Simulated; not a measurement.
System: C₂H₉OSi₂, net charge 0, doublet state. It need not be the lowest isomer of its formula. SMILES: C[Si](C)(O)[SiH2]
Geometry from a B3LYP-D3(BJ)/def2-TZVP optimisation:
```
Si
O 1 1.6638
H 2 0.9607 1 117.93
C 1 1.8738 2 111.39 3 77.84
H 4 1.0912 1 111.13 2 55.42
H 4 1.0928 5 108.08 1 -121.86
H 4 1.0936 5 108.08 6 -116.32
C 1 1.8786 2 109.90 3 -43.43
H 8 1.0912 1 111.33 2 -57.80
H 8 1.0922 9 108.02 1 121.90
H 8 1.0948 9 108.20 10 116.21
Si 1 2.3394 2 104.27 3 -164.32
H 12 1.4872 1 115.44 2 65.56
H 12 1.4888 13 108.59 1 -128.84
```
Charge 0, spin multiplicity 2.

Atomisation energy built up term by term with the program (kcal/mol; UHF references for open shells; valence terms freeze the core; atomic spin-orbit terms are left out). Basis-set limits of correlation are two-point, X^-3; Hartree-Fock from the larger set.

```tsv
term	basis	kcal/mol
Hartree-Fock	cc-pV(Q+d)Z	896.37
CCSD correlation	CBS(cc-pV(T+d)Z,cc-pV(Q+d)Z)	279.82
(T)	CBS(cc-pV(T+d)Z,cc-pV(Q+d)Z)	15.32
core correlation	cc-pwCVTZ	2.59
scalar relativity (X2C)	cc-pVTZ-DK against cc-pVTZ	-1.93
sum: De		1192.2
```

(T) makes 1.3 % of the CCSD(T) atomisation energy; under 5 % is typical of single-reference molecules.
